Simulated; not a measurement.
Born–Oppenheimer molecular dynamics of CH₆O₂Sn (10 atoms, charge 0, multiplicity 1). It starts at the highest image of a converged band. Of that band: Neighbouring images differ by up to 1.6 eV, so the band resolves the path poorly. A vibrational analysis at the climbing image gives one clearly imaginary mode, 1198i cm⁻¹: a first-order saddle point.

Method: RKS B3LYP/def2-SVP.

```yaml
ensemble: NVE (velocity Verlet)
time_step: 0.5 fs
steps_asked: 200
starting_velocities_drawn_for: 300 K
seed: 11219
```

First frame:

```xyz
10
Properties=species:S:1:pos:R:3
Sn -0.278 0.158 0.612
H 1.111 -0.173 1.665
O 1.870 -0.024 0.282
H 2.142 -0.905 -0.028
C -0.933 1.776 -0.674
H -1.549 1.338 -1.472
H -1.509 2.524 -0.112
H -0.028 2.238 -1.096
O -1.109 -1.399 -0.351
H -1.052 -2.224 0.151
```

(1) How far do the bonds stretch over the last three quarters of this one trajectory? (Pairs bonded in most of those frames.)

Answers

(1) 
| bond | mean (Å) | spread (Å) | shortest | longest |
| --- | --- | --- | --- | --- |
| Sn1–H2 | 1.805 | 0.080 | 1.67 | 1.94 |
| Sn1–O3 | 2.013 | 0.084 | 1.90 | 2.14 |
| Sn1–C5 | 2.171 | 0.010 | 2.15 | 2.19 |
| Sn1–O9 | 2.010 | 0.058 | 1.93 | 2.10 |
| O3–H4 | 0.973 | 0.023 | 0.94 | 1.01 |
| C5–H6 | 1.102 | 0.011 | 1.08 | 1.12 |
| C5–H7 | 1.104 | 0.018 | 1.08 | 1.14 |
| C5–H8 | 1.103 | 0.006 | 1.09 | 1.12 |
| O9–H10 | 0.967 | 0.006 | 0.96 | 0.98 |

Mean temperature of the second half: 1039 K. The conserved energy stayed within 0.16 meV per atom of its start (net change 0.12 meV per atom), so the integration is sound. The kinetic energy rose, since the run started high on the potential surface and went downhill. A run of 0.1 ps of so small a system gives no equilibrium averages. The orbitals stay closed-shell, which can raise the energy where a bond breaks towards radicals; this wasn't checked here.

The run took 9.3 min on 2 threads of Arm Neoverse V1, with other jobs on the host, peak memory 0.21 GiB.
